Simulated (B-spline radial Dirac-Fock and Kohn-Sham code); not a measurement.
X-ray emission lines of Fr⁴⁹⁺

System: francium as Fr⁴⁹⁺, [Kr] 4d2.

Model: ΔSCF Dirac-Fock with Breit, self-energy and vacuum polarisation, finite nucleus, configuration average. Program: a B-spline atomic structure program. A line energy is the difference of two single-hole energies; the list is a selection of electric-dipole transitions between resolved j subshells. Correlation energy is missing from these numbers.

```tsv
line	energy (keV)	wavelength (Å)
Kβ2'	100.764	0.12304
Kβ2''	100.545	0.12331
Kβ1	97.578	0.12706
Kβ3	96.897	0.12796
Kα1	86.106	0.14399
Kα2	83.227	0.14897
Lγ3	18.273	0.67850
Lγ2	18.054	0.68676
Lγ5	17.165	0.72230
Lβ3	15.087	0.82181
Lβ1	14.859	0.83438
Lβ4	14.406	0.86066
```

Values without a named source are computed, but for edge energies of neutral atoms, which are taken from tables.
